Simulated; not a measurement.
Minus the highest occupied eigenvalue as an estimate of the ionisation energy, Fe20+ to Fe25+. The LB94 potential has the -1/r tail that LDA and GGA lack but no energy functional. Calculated with a radial shooting solver on a logarithmic mesh with Libxc functionals: non-relativistic Kohn-Sham, LB94 model potential, spin-polarised, spherical densities, point nucleus; open shells are filled with parallel spins first.

| species | configuration | HOMO | -e(HOMO) (eV) | <r> (bohr) | IE, NIST (eV) | kind |
|---|---|---|---|---|---|---|
| Fe20+ | [He] 2s2 2p2 | 2p up | 1665.0 | 0.215 | 1687 | semi-emp. |
| Fe21+ | [He] 2s2 2p1 | 2p up | 1769.3 | 0.211 | 1798 | semi-emp. |
| Fe22+ | [He] 2s2 | 2s | 1920.6 | 0.245 | 1950 | semi-emp. |
| Fe23+ | [He] 2s1 | 2s up | 2019.8 | 0.243 | 2045.8 | theory |
| Fe24+ | [He] | 1s | 8702.5 | 0.0586 | 8828.2 | theory |
| Fe25+ | 1s1 | 1s up | 9136.8 | 0.0578 | 9277.7 | theory |

Reference values: NIST Atomic Spectra Database (exp. = measured, semi-emp. = semi-empirical, theory = theoretical value adopted there). Open shells are spherical and high-spin; term and fine-structure splittings are not resolved. For the highly charged ions the gap to NIST does not measure LB94 alone. Relativity, which these runs lack, binds the s electron of Fe25+ more strongly by about 83 eV (Dirac minus Schroedinger energy of a one-electron ion with the same level; inner penetration adds to it), while NIST minus -e(HOMO) is 140.91 eV. Steps in the NIST column where removal passes from j = l + 1/2 to j = l - 1/2 have no counterpart in these runs.

Time and hardware: 6 timed runs behind this needed 0.02 to 0.06 s of wall time each (median 0.05 s), on one thread (processor not recorded).
